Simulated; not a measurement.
Results of a calculation; reference values are marked as such.
Q: These are the eigenvalues of the occupied orbitals of an atom or ion with whole-number occupations (eV). Level of theory: scalar-relativistic Kohn-Sham, BLYP, spin-polarised, spherical densities, point nucleus (a radial shooting solver on a logarithmic mesh with Libxc functionals).

orbital  eigenvalue
1s up     -156043.4
1s down   -156042.0
2s up     -31849.79
2s down   -31848.50
2p up     -25477.31
2p down   -25475.72
3s up     -9486.872
3s down   -9485.640
3p up     -7760.656
3p down   -7759.384
3d up     -6547.533
3d down   -6546.151
4s up     -3663.686
4s down   -3660.562
4p up     -3091.529
4p down   -3088.373
4d up     -2622.347
4d down   -2619.234
4f up     -2168.225
4f down   -2165.494
5d up     -1448.227

Which element is it, and in what charge state? The configuration may be excited. Open shells, if any, are filled with parallel spins first.

A: Z = 103, lawrencium, charge +43: Lr43+ in [Ar] 3d10 4s2 4p5 4d10 4f14 5d1. The list shows which subshells hold electrons but not how many an open one holds; the 1s level, -5734.5 hartree, gives Z - s = 107.1 by -(Z - s)^2/2, which with screening and relativity narrows Z to a few neighbours, and the depths of the outer levels then fix element, charge and occupations together.

Run time: the run behind this needed 0.33 s (wall time) on one thread (processor not recorded).
